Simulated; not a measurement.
HLi, charge +1, doublet, at a fixed, unrelaxed geometry whose bond is much shorter than the equilibrium one of either LiH or its cation (a state made from the parent by changing its charge; the spin is typed, not shown lowest).

Input for the program:
Input:
```yaml
crystal:
  periodic: [false, false, false]
  atoms:
    - {symbol: Li, position_ang: [0.38270000, 0.11610000, -0.55960000]}
    - {symbol: H, position_ang: [-0.38270000, -0.11610000, 0.55960000]}
basis:
  gaussian:
    orbitals: 6-31G__.json
hamiltonian:
  xc: {name: B97M-V}
total_charge: 1
magnetization: {spin_polarized: true, initial_magnetization: 1}
accuracy: high
```
The basis file holds 6-31G** in the JSON format of the Basis Set Exchange.

Task: What is the computed number of basis functions (B97M-V/6-31G**)?

Result: 20

Task: Estimate the total energy that B97M-V/6-31G** returns for this input.

Result: -7.7754 Eh

Task: What is the computed <S^2> (B97M-V/6-31G**)?

Result: 0.750
